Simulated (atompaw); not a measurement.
Zr (Z = 40) PAW (atompaw): all-electron and pseudo phase curves

atompaw 4.2.0.5 input, output lines left out:

```
Zr 40
GGA-PBE scalarrelativistic loggrid 1500 logderivrange -2 5 176
5 5 4 0 0 0
5 1 0
4 2 2
0 0 0
c
c
c
c
v
c
c
c
v
c
v
2
3.00 2.25 2.70 2.55
y
0.65
n
y
1.8
n
y
1.8
n
custom rrkj gramschmidtortho besselshape
3 0.5 ultrasoft
3.00
3.00
3.00
3.00
3.00
3.00
```

The phase is arctan(r·u′/u) with u = r·R(r), unwrapped; energies in Ry, scanned from -2 to 5 Ry. A pole is an energy at which the radial function vanishes at the test radius. The pseudo phase is shifted by a multiple of π to meet the all-electron one at the reference energy, and phase errors are pseudo minus all-electron; the curves can meet again beyond the range given. Levels narrower than the energy grid can be missing from the lists of poles.

```csv
channel,radius (bohr),reference energy (Ry),"poles, all-electron","poles, pseudo",unbroken range about the reference energy with phases within 0.05 rad,phase error 1 Ry above the reference energy (rad)
s,3.02,-0.33,1.67,1.67,below 3.6,-0.000
p,3.02,-0.11,2.66,"0.34, 2.70",-2.0 to 0.2,-3.119
d,3.02,-0.26,"0.13, 4.54","0.13, 4.38",the whole range,-0.002
```

Phases in the p channel:

| E (Ry) | all-electron | pseudo |
| --- | --- | --- |
| -2.00 | 1.382 | 1.328 |
| -1.76 | 1.345 | 1.311 |
| -1.52 | 1.315 | 1.291 |
| -1.28 | 1.283 | 1.266 |
| -1.04 | 1.246 | 1.233 |
| -0.80 | 1.198 | 1.189 |
| -0.56 | 1.133 | 1.127 |
| -0.32 | 1.034 | 1.032 |
| -0.08 | 0.872 | 0.872 |
| 0.16 | 0.573 | 0.549 |
| 0.40 | 0.026 | -2.845 |
| 0.64 | -0.606 | -3.675 |
| 0.88 | -0.998 | -4.116 |
| 1.12 | -1.205 | -4.339 |
| 1.36 | -1.325 | -4.465 |
| 1.60 | -1.403 | -4.544 |
| 1.84 | -1.457 | -4.599 |
| 2.08 | -1.499 | -4.640 |
| 2.32 | -1.532 | -4.672 |
| 2.56 | -1.560 | -4.699 |
| 2.80 | -1.585 | -4.722 |
| 3.04 | -1.607 | -4.742 |
| 3.28 | -1.629 | -4.762 |
| 3.52 | -1.651 | -4.780 |
| 3.76 | -1.675 | -4.799 |
| 4.00 | -1.700 | -4.819 |
| 4.24 | -1.730 | -4.840 |
| 4.48 | -1.767 | -4.864 |
| 4.72 | -1.815 | -4.892 |
| 4.96 | -1.882 | -4.927 |

Timing: the atompaw run behind this took 5.6 s of wall time on one thread (processor not recorded).
